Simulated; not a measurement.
Harmonic frequencies (cm⁻¹) at PBE0-D4/def2-TZVP from the program: 128, 179, 221, 262, 363, 392, 409, 556, 868, 876, 1050, 1090, 1116, 1145, 1285, 1323, 1439, 1473, 1489, 1492, 1530, 2647, 3046, 3105, 3174, 3199, 3325.

Each molecule was computed in one conformer, which needn't be the lowest.

(1) Which molecule is it?
A. `[SiH3][N][SiH3]`•
B. `N[Si]([SiH3])Cl`•
C. `[CH2]N(C)BF`•
D. `C[Si](N)N`•

Results:

(1) C.

Wall-clock times of runs on species here: PBE0-D4/def2-TZVP vibrational analysis (4 runs), 67 s to 2.6 min each. They ran on 2 to 4 threads of Arm Neoverse V2 or Intel Xeon 6975P-C (where recorded). Some shared hosts; development build.
